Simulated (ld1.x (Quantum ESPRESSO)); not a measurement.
Values are calculated unless marked as measured or tabulated.
## Pseudopotentials across the periodic table

Generated with ld1.x 7.5 (TM, RRKJ, ultrasoft, PAW), atompaw 4.2 or ONCVPSP 4.0.1. The cutoff is in Ry: for ld1.x and atompaw files where the sum of valence levels is converged to 10 mRy in a Bessel basis, for ONCV files where the hardest occupied wave has 1 mHa per electron of residual kinetic energy. The error is the largest all-electron minus pseudo excitation energy over each file’s own four to seven test configurations (ionisations up to +4, promotions, holes and added fractions of an electron), all of which were solved. The labels leave out finer settings (local radius, basis sizes, second energies), which also bear on the numbers. Spin-polarised tests are not counted. The rows are a selection from randomly drawn settings: files with unsolved tests, undetermined cutoffs or missed reference levels are left out.

A true bound ghost makes a file unfit for plane-wave use even where its test errors are small: the radial tests pick states by their node count and pass the ghost by.

```tsv
element	potential	cutoff (Ry)	largest error (meV)	bound ghosts
O	TM, PBE, scalar-relativistic, rc 0.80/1.50/1.25 (spd), local d, core correction yes, reference 2s2 2p3	90	+1859	none
Cr	PAW, PBE, scalar-relativistic, rc 1.35/1.45/1.70 (spd), local smoothed, core correction yes, reference 3s2 3p6 3d5 4s0.5 4p0	40	-19	none
Fe	TM semilocal, PBEsol, scalar-relativistic, rc 2.20/1.95/1.05 (spd), local s, core correction yes, reference 3d6 4s1 4p0	180	-215	none
Nb	TM semilocal, Wu–Cohen, scalar-relativistic, rc 2.20/3.65/1.85 (spd), local d, core correction yes, reference 4d4 5s1 5p0	35	-506	none
Mo	TM, PBE, scalar-relativistic, rc 1.10/1.65/1.50 (spd), local p, core correction yes, reference 4s2 4p6 4d4 5s0 5p0	100	+127	none
At	TM semilocal, PBE, scalar-relativistic, rc 1.65/1.65 (sp), local p, core correction no, reference 6s2 6p5	45	-61	none
```

Question: Fill in the row for Re: TM semilocal, PBEsol, scalar-relativistic, rc 2.70/1.40/2.25 (spd), local p, core correction no, reference 5p6 5d5 6s2 6p0.

Answer: cutoff 90 Ry, largest error +47 meV, bound ghosts: none.

Question: Fill in the row for At: ultrasoft, PBEsol, scalar-relativistic, rc 1.70/1.95/1.25 (spd), local smoothed, core correction yes, reference 5d10 6s2 6p4.5.

Answer: cutoff 80 Ry, largest error -80 meV, bound ghosts: s, p.

Cost: 8 timed runs behind this took 0.98 to 3.6 s of wall time each (median 2.2 s), on one thread (processor not recorded).
